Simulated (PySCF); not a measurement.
## Frontier orbitals and the lowest excitations

C4H5FSe.
Geometry (PBE0-D3(BJ)/def2-SVP, Å), atoms numbered from 1 in this order:
```xyz
11
C4H5FSe angstrom
F      2.3292    0.7310   -0.9492
C      1.4730   -0.1192   -0.3872
C      1.8207   -1.0348    0.5190
Se     0.3636   -2.1148    1.0740
C     -0.7958   -0.7885    0.1799
C      0.0572   -0.0908   -0.8737
H      2.8309   -1.1939    0.8958
H     -1.1315   -0.0815    0.9521
H     -1.6700   -1.3026   -0.2389
H      0.0026   -0.6128   -1.8476
H     -0.2789    0.9443   -1.0453
```

Theory: TDDFT wB97X-D/def2-SVPD, vertical, gas phase, core orbitals frozen in the response in PySCF 2.14.0, density-fitted response routines. The wB97X-D/def2-SVPD calculation is non-relativistic and has no spin–orbit coupling, an omission that weighs most on selenium.

Frontier orbitals with the atoms that hold most of them (Löwdin shares over 4%, at most four atoms; ? is withheld):

| orbital | ε (eV) | atoms |
| --- | --- | --- |
| LUMO+2 | 2.02 | Se4 51%, C3 15%, C2 14%, C6 5% |
| LUMO+1 | 1.87 | Se4 47%, C3 17%, C2 14%, C5 6% |
| LUMO | 1.25 | Se4 68%, C5 10%, C3 8% |
| HOMO | ? | ? |
| HOMO-1 | -10.41 | ? |
| HOMO-2 | -11.09 | Se4 52%, C5 17%, C3 11%, C6 8% |
| HOMO-3 | -12.03 | Se4 21%, C3 19%, F1 18%, C5 17% |

(1) Give the leading atoms of the HOMO.

(2) Give the leading atoms of the HOMO-1.

(3) What is the HOMO energy, and the HOMO–LUMO gap?

## Answers

(1) Se4 (bonded to 2 C) 54%; C3 (bonded to C, Se and H) 15%; C2 (bonded to 2 C and F) 14%; C5 (bonded to C, Se and 2 H) 6%. By element: selenium 54%, carbon 34% or more.

(2) C3 (bonded to C, Se and H) 31%; Se4 (bonded to 2 C) 28%; C2 (bonded to 2 C and F) 16%; F1 (bonded to C) 6%. By element: carbon 47% or more, selenium 28%, fluorine 6%.

(3) ε(HOMO) = -7.62 eV; the gap is 8.87 eV (0.3259 hartree).

**Question.** How does S1 compare with the orbital gap of 8.87 eV?

**Answer.** S1 is at 4.02 eV (f = 0.0008), 4.85 eV below the gap, made of HOMO→LUMO (88%), HOMO→LUMO+5 (8%). 

**Question.** One configuration dominates each of S1 and S2. Which, and how do the shares of the two leading atoms of either orbital change from the occupied to the empty one?

**Answer.** 
- S1 (4.02 eV, f 0.0008), HOMO→LUMO (88%): Se4 54% → 68%, C3 15% → 8%, C5 6% → 10%
- S2 (5.26 eV, f 0.073), HOMO→LUMO+1 (88%): Se4 54% → 47%, C3 15% → 17%

Löwdin shares depend on the basis, the more so with diffuse functions.

On an Intel Xeon Platinum 8488C with one thread, shared host with 192 logical CPUs at a one-minute load of 9.5, this took 29 s wall (with the writing of density and orbital grids) and 0.81 GiB of memory at its peak.

One conformer stands for the species.
